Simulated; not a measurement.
Reactions of `C[SiH2]NC=S`.

Isolated molecules relaxed with PBE0-D4/def2-TZVP; ΔE leaves out vibrations. CCSD(T)/CBS is the MP2 limit (def2-TZVPP, def2-QZVPP) plus CCSD(T) − MP2 in def2-TZVPP, frozen cores. Functionals use def2-TZVPP. One conformer a species, not always the lowest.

```tsv
reaction	CCSD(T)/CBS(def2) (eV)
`C[SiH2]NC=S` + `N[SiH2]C=O` → `CN[SiH2]C=O` + `[SiH3]NC=S`	1.01
`C[SiH2]NC=S` + `CC#CO` → `CC#COC=S` + `C[SiH2]N`	?
`C[SiH2]NC=S` + `BN[SiH2]F` → `BN(C)[SiH2]F` + `[SiH3]NC=S`	0.95
`C[SiH2]NC=S` + `FCN[SiH3]` → `FC(C=S)N[SiH3]` + `C[SiH2]N`	0.59
```

Question: Fill in the missing values. (Best estimate.)

Answer: the program gave: `C[SiH2]NC=S` + `CC#CO` → `CC#COC=S` + `C[SiH2]N`: +0.69 eV.

Largest T1 diagnostic: 0.017, for `[SiH3]NC=S`.

Wall times of runs on species here: PBE0-D4/def2-TZVP vibrational analysis (6 runs), 55 s to 2.5 min each. They ran on 2 threads of various Arm Neoverse and Intel Xeon processors (where recorded). Some shared hosts; development build.
